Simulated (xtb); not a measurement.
xtb input (GFN2-xTB):

```bash
xtb mol.xyz --gfn 2 --sp --chrg 0 --uhf 0
```
mol.xyz:
```
6

As    -0.00000000     0.00000000    -0.00000000
H      0.00688244    -0.00058830     1.60544894
H     -0.00688244     0.00058830    -1.60544894
H      1.53171662     0.00083780    -0.00656605
H     -0.76658177     1.32609870     0.00377221
H     -0.76513484    -1.32693650     0.00279384
```

End of the output:

```
         :::::::::::::::::::::::::::::::::::::::::::::::::::::
         ::                     SUMMARY                     ::
         :::::::::::::::::::::::::::::::::::::::::::::::::::::
         :: total energy              -4.823620891104 Eh    ::
         :: gradient norm              0.018877952357 Eh/a0 ::
         :: HOMO-LUMO gap              5.243111475806 eV    ::
         ::.................................................::
         :: SCC energy                -4.840588413750 Eh    ::
         :: -> isotropic ES            0.005563979204 Eh    ::
         :: -> anisotropic ES          0.002722357624 Eh    ::
         :: -> anisotropic XC          0.003502374158 Eh    ::
         :: -> dispersion             -0.001713087940 Eh    ::
         :: repulsion energy           0.016967522646 Eh    ::
         :: add. restraining           0.000000000000 Eh    ::
         :: total charge               0.000000000000 e     ::
         :::::::::::::::::::::::::::::::::::::::::::::::::::::

           -------------------------------------------------
          |                Property Printout                |
           -------------------------------------------------

    * Orbital Energies and Occupations

         #    Occupation            Energy/Eh            Energy/eV
      -------------------------------------------------------------
         1        2.0000           -0.6129330             -16.6788
         2        2.0000           -0.4909279             -13.3588
         3        2.0000           -0.4909279             -13.3588
         4        2.0000           -0.4737094             -12.8903
         5        2.0000           -0.3804487             -10.3525 (HOMO)
         6                         -0.1877679              -5.1094 (LUMO)
         7                         -0.1877679              -5.1094
         8                         -0.0534246              -1.4538
         9                         -0.0534246              -1.4538
        10                         -0.0460757              -1.2538
        11                          0.1781256               4.8470
        12                          0.6855598              18.6550
        13                          0.6855598              18.6550
        14                          1.0667293              29.0272
      -------------------------------------------------------------
                  HL-Gap            0.1926808 Eh            5.2431 eV
             Fermi-level           -0.2841083 Eh           -7.7310 eV

     #   Z          covCN         q      C6AA      α(0)
Note: The following floating-point exceptions are signalling: IEEE_DENORMAL
normal termination of xtb
     1  33 As       4.806    -0.021   214.796    26.856
     2   1 H        0.951    -0.057     4.253     3.224
     3   1 H        0.951    -0.057     4.253     3.224
     4   1 H        0.968     0.045     2.379     2.411
     5   1 H        0.968     0.045     2.379     2.411
     6   1 H        0.968     0.045     2.379     2.411

 Mol. C6AA /au·bohr⁶  :        545.391970
 Mol. C8AA /au·bohr⁸  :      25220.486308
 Mol. α(0) /au        :         40.535355

Wiberg/Mayer (AO) data.
largest (>0.10) Wiberg bond orders for each atom

 ---------------------------------------------------------------------------
     #   Z sym  total        # sym  WBO       # sym  WBO       # sym  WBO
 ---------------------------------------------------------------------------
     1  33 As   4.406 --     5 H    0.889     6 H    0.889     4 H    0.889
                             2 H    0.870     3 H    0.870
     2   1 H    0.997 --     1 As   0.870
     3   1 H    0.997 --     1 As   0.870
     4   1 H    0.998 --     1 As   0.889
     5   1 H    0.998 --     1 As   0.889
     6   1 H    0.998 --     1 As   0.889
 ---------------------------------------------------------------------------

Topologies differ in total number of bonds
Writing topology from bond orders to xtbtopo.mol

molecular dipole:
                 x           y           z       tot (Debye)
 q only:       -0.000       0.000      -0.000
   full:       -0.000       0.000       0.000       0.000
molecular quadrupole (traceless):
                xx          xy          yy          xz          yz          zz
 q only:        0.804       0.000       0.804      -0.010       0.001      -1.608
  q+dip:        1.077       0.000       1.077      -0.014       0.001      -2.154
   full:        2.476       0.000       2.476      -0.032       0.003      -4.953

           -------------------------------------------------
          | TOTAL ENERGY               -4.823620891104 Eh   |
          | GRADIENT NORM               0.018877952357 Eh/α |
          | HOMO-LUMO GAP               5.243111475806 eV   |
           -------------------------------------------------

------------------------------------------------------------------------
------------------------------------------------------------------------
 total:
 SCF:
```
